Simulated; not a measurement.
The numbers below are computed, except where a source is named.
Pu LX, 35 electrons, occupied as [Ar] 3d10 4s2 4p5. Level of theory: Dirac Kohn-Sham, LB94 model potential, spin-unpolarised, spherical densities, finite nucleus; open shells fill j = l - 1/2 first; Fermi nuclear charge, rms radius 5.8948 fm (a radial shooting solver on a logarithmic mesh with Libxc functionals).

Spin-orbit splittings of the eigenvalues, e(l+1/2) - e(l-1/2), with zeta = 2 splitting/(2l+1) and mean radii in bohr:

| shell | occ. | splitting (eV) | zeta (eV) | <r> j=l-1/2 | <r> j=l+1/2 |
|---|---|---|---|---|---|
| 2p | 6 | 4301 | 2867 | 0.04397 | 0.05443 |
| 3p | 6 | 1029 | 685.9 | 0.1314 | 0.1491 |
| 3d | 10 | 209.6 | 83.85 | 0.1281 | 0.1333 |
| 4p | 5 | 351.6 | 234.4 | 0.2749 | 0.3008 |
| 4d | 0 | 72.60 | 29.04 | 0.2862 | 0.2931 |

Timing: the run behind this took 0.1 s of wall time on one thread (processor not recorded).
